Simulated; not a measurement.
Values are calculated unless marked as measured or tabulated.
All-electron atom: Pa77+ in [Ne] 3s2 3p1 6d1 (not the ground configuration). Level of theory: Dirac Kohn-Sham, PBEsol, spin-unpolarised, spherical densities, point nucleus; open shells fill j = l - 1/2 first (a radial shooting solver on a logarithmic mesh with Libxc functionals).

Normalised radial functions P(r) = r R(r) (large component), r in bohr:

| r | 6d5/2 |
|---|---|
| 0.00229 | 0.0003 |
| 0.003389 | 0.0010 |
| 0.005016 | 0.0031 |
| 0.007364 | 0.0088 |
| 0.0109 | 0.0249 |
| 0.016 | 0.0654 |
| 0.02368 | 0.1622 |
| 0.03505 | 0.3556 |
| 0.05145 | 0.6302 |
| 0.07614 | 0.7758 |
| 0.1118 | 0.2955 |
| 0.1654 | -0.7569 |
| 0.2448 | -0.4194 |
| 0.3595 | 1.1267 |
| 0.532 | -0.5899 |
| 0.7873 | -1.4249 |
| 1.156 | -0.1995 |
| 1.711 | -0.0019 |

6d5/2 (empty): eigenvalue -2351.1 eV, 3 radial nodes at r = 0.125, 0.268, 0.489 bohr, <r> = 0.633 bohr, 90 % of the charge inside 0.877 bohr.

Time and hardware: the calculation behind this needed 0.09 s on one thread of Arm Neoverse N1. The host was shared, so the time is rough.
